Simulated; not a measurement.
`[CH3][Al]([NH2])[AlH2]`, relaxed with RKS PBE-D4/def2-SVP from a rough embedded geometry. The force threshold is 0.03 eV/Å; the program also tests the step.

The species carries charge 0 and has multiplicity 1.

Start:

```xyz
11

C    -1.537    0.400    0.876
Al    0.237    0.035    0.212
N     1.300   -1.268    1.105
Al    0.665    0.467   -2.219
H    -2.018    1.284    0.362
H    -1.579    0.575    1.988
H    -2.230   -0.468    0.678
H     1.330   -0.943    2.123
H     2.308   -1.100    0.815
H    -0.436    1.194   -3.063
H     1.960   -0.176   -2.878
```

(1) How much energy does the relaxation release, and in how many steps? (Estimate.)

(2) Which bonds change most? (An estimate is asked.)

(3) Give the relaxed structure. (Estimate.)

Answers

(1) The program gave: 0.59 eV, in 15 steps, 1 of them rejected.

(2) The calculation gave: Al2–N3 from 1.905 to 1.797 Å; Al2–Al4 from 2.505 to 2.598 Å; Al4–H10 from 1.566 to 1.613 Å; N3–H8 from 1.069 to 1.025 Å.

(3) The program gave:
```xyz
11

C    -1.640    0.352    1.022
Al    0.070   -0.058    0.126
N     1.375   -0.785    1.125
Al    0.706    0.328   -2.363
H    -1.908    1.424    0.900
H    -1.621    0.128    2.109
H    -2.472   -0.231    0.571
H     1.317   -1.002    2.125
H     2.298   -1.054    0.773
H    -0.231    1.106   -3.421
H     2.106   -0.206   -2.967
```
